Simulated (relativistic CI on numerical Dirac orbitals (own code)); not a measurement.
Radial Dirac CI calculation of Lr³⁺.

Command:

```sh
python run_levels.py task.json out
```

Input:

```
atom Lr  Z=103  charge=3  electrons=100
nucleus A=266  rms_radius_fm=7.7305
hamiltonian dirac-coulomb  breit=on  qed=on  c_scale=1
orbitals kli  potential=per-configuration
slater_scale 1
correlation none
mixing on
grid step=0.0125 r_max=56.63
scf mixing=0.4 start=green max_iterations=150 tolerance=0.0001 node_fill=0.05
configurations
  [Rn] 5f14
  [Rn] 5f13 7s
  [Rn] 5f13 6d
end
```

Output:

```
SCF 1: [Rn] 5f14
 iter      energy (Ha)   residual   last orbital (Ha)
    1    -37595.006527   3.78e+00     -4.62827
    2    -37675.165462   1.34e+00     -2.73496
    3    -37680.854805   4.67e-01     -2.27854
    4    -37681.731419   2.08e-01     -2.28776
    5    -37681.892608   2.73e-02     -2.19315
    6    -37681.894906   6.64e-03     -2.18074
    7    -37681.896473   2.42e-03     -2.18380
    8    -37681.897059   2.15e-04     -2.18556
    9    -37681.897017   4.05e-05     -2.18537
SCF 2: [Rn] 5f13 7s
 iter      energy (Ha)   residual   last orbital (Ha)
    1    -37599.813389   3.67e+00     -1.97289
    2    -37674.579473   1.36e+00     -1.33995
    3    -37680.496744   4.52e-01     -1.16345
    4    -37681.245725   2.65e-01     -1.14686
    5    -37681.438896   7.15e-02     -1.12129
    6    -37681.435367   2.39e-02     -1.10944
    7    -37681.441827   4.61e-03     -1.11155
    8    -37681.443579   2.06e-03     -1.11221
    9    -37681.443123   6.37e-05     -1.11192
SCF 3: [Rn] 5f13 6d
 iter      energy (Ha)   residual   last orbital (Ha)
    1    -37598.459308   3.68e+00     -2.67679
    2    -37674.570110   1.35e+00     -1.43878
    3    -37680.455252   4.56e-01     -1.14918
    4    -37681.207043   2.70e-01     -1.14249
    5    -37681.414656   7.51e-02     -1.09746
    6    -37681.413682   2.34e-02     -1.07658
    7    -37681.420575   1.63e-03     -1.08132
    8    -37681.421586   2.60e-03     -1.08226
    9    -37681.421052   1.37e-04     -1.08164
   10    -37681.421026   9.74e-06     -1.08160
orbital energies (Ha): 5p3/2 -11.9384  5d3/2 -7.3979  5d5/2 -6.7731  6s -3.8303  6p1/2 -2.8780  6p3/2 -2.1854  5f5/2 -1.7388  5f7/2 -1.6424
configuration averages (Ha): Dirac-Coulomb, Breit, QED
  5f14                        -37681.897017   57.211415   40.789249
  5f13 7s                     -37681.443123   57.217084   40.792083
  5f13 6d                     -37681.421026   57.216189   40.790472
levels: no., configuration, term, J, E (cm-1), weight
   1 5f14                   1S   0                0.0  1.00
   2 5f13 6d                3P*  2            84020.1  0.85
   3 5f13 6d                3H*  5            89551.0  0.54
   4 5f13 7s                3F*  4            91270.5  0.86
   5 5f13 7s                1F*  3            91669.7  0.31
   6 5f13 6d                3D*  3            94236.3  0.44
   7 5f13 6d                3H*  6            95393.5  1.00
   8 5f13 6d                3G*  4            95877.3  0.38
   9 5f13 6d                1D*  2            97771.1  0.53
  10 5f13 6d                3P*  1            98068.3  0.77
  11 5f13 6d                3F*  4           101968.7  0.55
  12 5f13 6d                1F*  3           102568.6  0.40
  13 5f13 6d                3G*  5           103119.1  0.85
  14 5f13 6d                3H*  4           110002.6  0.79
lowest total energy -37583.896353 Ha
end: converged
```

Against the reference input this run has: SCF tolerance 0.0001, end of the grid at 56.63 bohr, nuclear radius 7.7305 fm. The reference run ends at -37606.938613 Ha with Breit and QED terms. With a changed speed of light or nuclear radius the levels are not those of the real ion, and the QED model is not rescaled.

With so few configurations and no correlation, terms lie too far apart (by 10 to 50 % or more near neutrality), their order can be wrong, and levels of other configurations are missing. Levels that differ in their count of f electrons can be misplaced by tens of thousands of cm⁻¹.
